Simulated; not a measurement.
The numbers below are computed, except where a source is named.
Cf2+, configuration [Rn] 5f9 7f1 (not the ground configuration). Code: a radial shooting solver on a logarithmic mesh with Libxc functionals. Model: Dirac Kohn-Sham, BLYP, spin-unpolarised, spherical densities, point nucleus; open shells fill j = l - 1/2 first.

X-ray form factor f0, the Fourier transform of the density (f0(0) = 96):

sin(theta)/lambda (1/angstrom),f0 (electrons)
0.05,94.170
0.1,91.646
0.15,87.799
0.2,83.328
0.25,78.632
0.3,74.033
0.4,65.807
0.5,59.071
0.6,53.536
0.8,44.874
1,38.361
1.25,32.105
1.5,27.087
2,19.686

Cost: the calculation behind this needed 0.35 s of wall time on one thread (processor not recorded).
